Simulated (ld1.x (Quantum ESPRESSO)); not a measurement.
## Building the TM potential for ruthenium (Ru) (PBE, scalar-relativistic).

Input for ld1.x (Quantum ESPRESSO) 7.5:

```
&input
   title='Ru', zed=44., rel=1, dft='PBE', iswitch=3,
   config='[Kr] 4d7 5s0 5p0',
   nld=3, rlderiv=2.95, eminld=-6.0, emaxld=5.0, deld=0.02
 /
 &inputp
   pseudotype=2, tm=.true., lloc=0,
   nlcc=.true., new_core_ps=.true.,
   file_pseudopw='Ru.UPF', file_wfcaegen='ae.wfc', file_wfcncgen='nc.wfc', file_beta='beta', file_chi='chi'
 /
3
4P  2  1   6.00   0.00  1.60  1.60  0.0
4D  3  2   7.00   0.00  1.50  1.50  0.0
5S  1  0   0.00   0.00  2.70  2.70  0.0
 &test
   configts(1)='4p6 4d7 5s0 5p0'
 /
```

Command:

```bash
ld1.x < Ru.in > Ru.out
```

Output (shortened: banner, matrices, multipoles, cross overlaps and the repeated all-electron block are left out):

```
Program LD1 v.7.5
     --------------------------- All-electron run ----------------------------

     Ru
     scalar relativistic calculation

     atomic number is 44.00
     dft =PBE   lsd =0 sic =0 latt =0  beta=0.20 tr2=1.0E-14
     Exchange-correlation= PBE
                           (   1   4   3   4   0   0   0)
     mesh =1233 r(mesh) = 101.06970 a.u. xmin = -7.00 dx = 0.01250
     1 Ry =  13.60569312 eV, c = 137.03599908

     n l     nl                  e(Ry)          e(Ha)          e(eV)
     1 0     1S 1( 2.00)     -1612.9276      -806.4638    -21944.9979
     2 0     2S 1( 2.00)      -232.3617      -116.1809     -3161.4426
     2 1     2P 1( 6.00)      -208.1583      -104.0792     -2832.1381
     3 0     3S 1( 2.00)       -41.3618       -20.6809      -562.7566
     3 1     3P 1( 6.00)       -33.4077       -16.7038      -454.5347
     4 0     4S 1( 2.00)        -6.1572        -3.0786       -83.7727
     4 1     4P 1( 6.00)        -3.9581        -1.9790       -53.8525
     3 2     3D 1(10.00)       -20.6104       -10.3052      -280.4186
     4 2     4D 1( 7.00)        -0.9219        -0.4609       -12.5430
     5 0     5S 1( 0.00)        -0.7714        -0.3857       -10.4957
     5 1     5P 1( 0.00)        -0.4498        -0.2249        -6.1204

     final scf error:  1.4E-15 reached in  33 iterations

     Etot =   -9060.974636 Ry,   -4530.487318 Ha, -123280.840289 eV

     Ekin =    9369.976327 Ry,    4684.988164 Ha,  127485.022478 eV
     Encl =  -21835.090324 Ry,  -10917.545162 Ha, -297081.538259 eV
     Eh   =    3670.593462 Ry,    1835.296731 Ha,   49940.968223 eV
     Exc  =    -266.454101 Ry,    -133.227051 Ha,   -3625.292731 eV

     normalization and overlap integrals

     s(1S/1S) =  1.000000  <r> =   0.0334  <r2> =    0.0015  r(max) =   0.0216
     s(2S/2S) =  1.000000  <r> =   0.1457  <r2> =    0.0250  r(max) =   0.1229
     s(2P/2P) =  1.000000  <r> =   0.1270  <r2> =    0.0197  r(max) =   0.0981
     s(3S/3S) =  1.000000  <r> =   0.4027  <r2> =    0.1856  r(max) =   0.3600
     s(3P/3P) =  1.000000  <r> =   0.4030  <r2> =    0.1888  r(max) =   0.3555
     s(4S/4S) =  1.000000  <r> =   1.0197  <r2> =    1.1789  r(max) =   0.9193
     s(4P/4P) =  1.000000  <r> =   1.1293  <r2> =    1.4633  r(max) =   0.9785
     s(3D/3D) =  1.000000  <r> =   0.3841  <r2> =    0.1767  r(max) =   0.3022
     s(4D/4D) =  1.000000  <r> =   1.6422  <r2> =    3.3079  r(max) =   1.2102
     s(5S/5S) =  1.000000  <r> =   3.0598  <r2> =   10.6397  r(max) =   2.5943
     s(5P/5P) =  1.000000  <r> =   3.9514  <r2> =   17.8269  r(max) =   3.3311

     ------------------------ End of All-electron run ------------------------

     --------------------- Generating NC pseudopotential ---------------------

      Generating local pot.: lloc=0, matching radius rcloc =   2.7000

      Computing core charge for nlcc:

       r > 0.70 : true rho core
      Core charge pseudized with two Bessel functions
      Integrated core pseudo-charge :  15.12

      Wfc   4P  rcut= 1.593  Using Troullier-Martins method

      Wfc   4D  rcut= 1.516  Using Troullier-Martins method

     ------------------- End of pseudopotential generation -------------------

     Computing logarithmic derivative in   2.95820
     Computing logarithmic derivative in   2.95820
     Computing the partial wave expansion
       no projector for channel:   0
     R is outside the sphere for l=    1 j= 0.00
     R is outside the sphere for l=    2 j= 0.00

     ---------------------- Testing the pseudopotential ----------------------

     Ru
     scalar relativistic calculation

     atomic number is 44.00   valence charge is 14.00
     dft =PBE   lsd =0 sic =0 latt =0  beta=0.20 tr2=1.0E-14
     mesh =1233 r(mesh) = 101.06970 xmin = -7.00 dx = 0.01250

     n l     nl             e AE (Ry)        e PS (Ry)    De AE-PS (Ry)
     2 1     4P   1( 6.00)       -3.95809       -3.95810        0.00001
     3 2     4D   1( 7.00)       -0.92189       -0.92189       -0.00000
     1 0     5S   1( 0.00)       -0.77142       -0.77142        0.00000
     3 1     5P   1( 0.00)       -0.44984       -0.39279       -0.05705  !

     eps = 3.3E-17  iter =  6

     Etot =   -9060.974636 Ry,   -4530.487318 Ha, -123280.840289 eV
     Etotps =  -188.967545 Ry,     -94.483772 Ha,   -2571.034421 eV

     Ekin =      60.863582 Ry,      30.431791 Ha,     828.091224 eV
     Encl =    -191.197421 Ry,     -95.598711 Ha,   -2601.373438 eV
     Ehrt =     110.058481 Ry,      55.029240 Ha,    1497.421916 eV
     Ecxc =     -71.775040 Ry,     -35.887520 Ha,    -976.549162 eV
     (Ecc =     -52.218336 Ry,     -26.109168 Ha,    -710.466659 eV)
     Epseu=     -96.917147 Ry,     -48.458573 Ha,   -1318.624960 eV

     ---------------------- End of pseudopotential test ----------------------
```

Generation and configuration tests took about 1.2 s on one core of a shared server CPU.
